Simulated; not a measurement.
Harmonic frequencies (cm⁻¹) at PBE0-D4/def2-TZVP from the program: 121, 162, 262, 339, 417, 477, 541, 625, 660, 750, 798, 866, 912, 922, 967, 1009, 1061, 1123, 1148, 1233, 1307, 1377, 1417, 1421, 1496, 2259, 2281, 2985, 3102, 3121, 3140, 3208, 3847.

Each molecule was computed in one conformer, which needn't be the lowest.

Problem. Which molecule is it?
A. `CO/C=C/[SiH3]`
B. `CC[Si]OC`
C. `OCC1C[SiH2]1`
D. `C[Si]1(C)CO1`

Solution. C.

Wall times of runs on species here: PBE0-D4/def2-TZVP vibrational analysis (4 runs), 2.6 to 5.2 min each. They ran on 4 threads of various Arm Neoverse processors (where recorded). Some shared hosts; development build.
